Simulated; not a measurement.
Values are calculated unless marked as measured or tabulated.
Correlation energies from several functionals, in hartree. Species: Xe [Xe]; Mc [Rn] 5f14 6d10 7s2 7p3; Ru3+ [Kr] 4d5. Level of theory: non-relativistic Kohn-Sham, exchange-only PBE, spin-polarised, spherical densities, point nucleus (a radial shooting solver on a logarithmic mesh with Libxc functionals). Every spin shell is full or empty, so the densities are truly spherical. Functionals are evaluated on that one density, not self-consistently.

functional	Xe	Mc	Ru3+
PW92	-5.1759	-12.514	-3.9132
VWN5	-5.1978	-12.562	-3.9314
Wigner	-2.8805	-6.1763	-2.1020
LYP	-2.7444	-6.3883	-2.0483
P86	-3.3055	-8.5126	-2.4155
AM05	-4.8262	-11.882	-3.6385
OP (B88)	-2.6643	-6.3034	-1.9842
TPSS	-2.9157	-7.6067	-2.1340

Run times: 3 timed runs behind this needed 0.21 to 0.41 s of wall time each, on one thread (processor not recorded).
